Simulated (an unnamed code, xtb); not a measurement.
One start relaxed at several levels (xtb for GFN2-xTB, else the unnamed code in def2-TZVP; correlated levels with the program's default frozen cores; the unnamed code runs restricted): [Si(O)H]+, start shape: bent 90.

```xyz
3

Si    -0.2199    -0.5010    -0.4675
O      0.0722     1.0840    -0.4513
H      0.1477    -0.5829     0.9190
```
Charge +1, spin multiplicity 1.

Bonds are judged by distance (1.2 times the sum of covalent radii, 1.32 for bridging hydrogen, 1.5 where pieces are held stiffly; atoms across a flat four-ring of two O, N, S or halogen bridges, and doubly bridged s-block atoms, are not joined).

```tsv
level	first stationary point	lowering from it (kcal/mol)	final structure	point group	O–Si bonds (Å)	Si–H bonds (Å)	lowest mode (cm⁻¹)	rough cost (core-s, shared machine)
GFN2-xTB	minimum	0.0	same bonds, linear	C∞v	1.481	1.449	626	-
HF	minimum	0.0	same bonds, linear	C∞v	1.451	1.461	532	10
MP2	minimum	0.0	same bonds, linear	C∞v	1.510	1.475	426	30
CCSD(T)	minimum	0.0	same bonds, linear	C∞v	?	?	?	100
```

Question: Estimate the withheld CCSD(T) entries.

Answer: 
- CCSD(T), O–Si bonds (Å): 1.501
- CCSD(T), Si–H bonds (Å): 1.482
- CCSD(T), lowest mode (cm⁻¹): 410

CCSD(T): The T1 diagnostic is 0.032, a warning sign for a single-reference method.
